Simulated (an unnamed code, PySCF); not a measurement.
CH8FNSi2, SMILES N[SiH2]C[SiH2]F. Atoms are numbered in the order given.

```xyz
13

Si    -1.6304    -0.1197     0.2979
F     -2.8481    -0.2582    -0.7774
C     -0.0051    -0.0526    -0.6010
Si     1.4866     0.3723     0.4631
N      2.9271    -0.1285    -0.3595
H     -1.8728     1.1290     1.0762
H     -1.6919    -1.3069     1.1964
H      0.1812    -1.0333    -1.0715
H     -0.0863     0.6943    -1.4103
H      1.4560    -0.3749     1.7588
H      1.3926     1.8345     0.7962
H      3.1218     0.2393    -1.2849
H      3.7871    -0.2080     0.1727
```
Charge 0, spin multiplicity 1.

The structure is a stationary point at PBE0-D3(BJ)/def2-SVP. The structure was generated by enumeration, and PubChem lists no compound with its InChIKey, so it may never have been made. Other conformers were not sampled.

Two levels are set side by side: PBE-D3(BJ)/def2-SVP (unnamed code) and PBE0-D3(BJ)/def2-SVP (unnamed code). Each level has its own optimised geometry; the coordinates shown are those of the second. Frequencies come from the Hessian of PySCF at each geometry. Differences are taken from unrounded values.

```tsv
quantity	PBE0-D3(BJ)
mean bond length (Å)	1.443
bond Si1–F2 (Å)	1.630
bond Si1–C3 (Å)	1.859
bond C3–Si4 (Å)	1.881
bond Si4–N5 (Å)	1.733
bond Si1–H6 (Å)	1.491
bond Si1–H7 (Å)	1.490
bond C3–H8 (Å)	1.104
bond C3–H9 (Å)	1.104
bond Si4–H10 (Å)	1.496
bond Si4–H11 (Å)	1.503
bond N5–H12 (Å)	1.015
bond N5–H13 (Å)	1.014
highest harmonic wavenumber (cm⁻¹)	3700
mean harmonic wavenumber (cm⁻¹)	1205
zero-point energy (kcal/mol)	56.85
```

Question: What does PBE-D3(BJ) give, and how far is it from PBE0-D3(BJ)? (The exact figures need the calculation; the answer reports its results.)

Answer: 
```csv
quantity,PBE-D3(BJ),PBE-D3(BJ) minus PBE0-D3(BJ)
mean bond length (Å),1.455,0.011
bond Si1–F2 (Å),1.645,0.015
bond Si1–C3 (Å),1.871,0.012
bond C3–Si4 (Å),1.893,0.013
bond Si4–N5 (Å),1.749,0.016
bond Si1–H6 (Å),1.503,0.012
bond Si1–H7 (Å),1.502,0.011
bond C3–H8 (Å),1.111,0.008
bond C3–H9 (Å),1.112,0.007
bond Si4–H10 (Å),1.507,0.011
bond Si4–H11 (Å),1.514,0.011
bond N5–H12 (Å),1.024,0.010
bond N5–H13 (Å),1.024,0.010
highest harmonic wavenumber (cm⁻¹),3565,-135
mean harmonic wavenumber (cm⁻¹),1167,-38
zero-point energy (kcal/mol),55.07,-1.77
```

Exact exchange shortens and stiffens bonds; PBE has none. Differences between two approximate levels are no errors against the true value.
